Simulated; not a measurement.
Reactions of `C[Si](O)(S)Cl`.

Isolated molecules relaxed with PBE0-D4/def2-TZVP; ΔE leaves out vibrations. CCSD(T)/CBS adds triple-zeta CCSD(T) − MP2 to the extrapolated MP2 energy (def2 sets, frozen cores). This one scheme is used for every species. Functionals use def2-TZVPP. def2 core potentials past Kr. For Sn outer-core shells are correlated without core-valence functions, which leaves a few kJ/mol of doubt a bond. One conformer a species, not always the lowest.

| reaction | ωB97X-V (eV) | CCSD(T)/CBS(def2) (eV) |
| --- | --- | --- |
| `C[Si](O)(S)Cl` + `C[O][SnH]([OH])[Cl]` → `C[O][SnH]([Cl])[O]C` + `O[SiH](S)Cl` | 1.16 | 1.20 |
| `C[Si](O)(S)Cl` → CH₃OH + `S[Si]Cl` | 3.76 | 3.69 |
| `C[Si](O)(S)Cl` + NH₃ → `C[Si](N)(O)Cl` + H₂S | -0.03 | -0.01 |
| `C[Si](O)(S)Cl` + `C#N` → `C[Si](O)(Cl)C#N` + H₂S | 0.24 | 0.26 |
| `C[Si](O)(S)Cl` + `B[SiH](O)F` → `B[SiH](F)OC` + `O[SiH](S)Cl` | 1.10 | 1.17 |
| `C[Si](O)(S)Cl` + HCl → `C[Si](S)(Cl)Cl` + H₂O | 0.13 | 0.09 |

Largest T1 diagnostic: 0.014, for `S[Si]Cl`.

Wall-clock times of runs on species here: PBE0-D4/def2-TZVP relaxation (16 runs), 0.6 to 49 s each. They ran on 2 to 4 threads of various AMD EPYC and Arm Neoverse processors (where recorded), plus one NVIDIA H100 GPU for 2 of the runs. Some shared hosts and GPUs; development build.
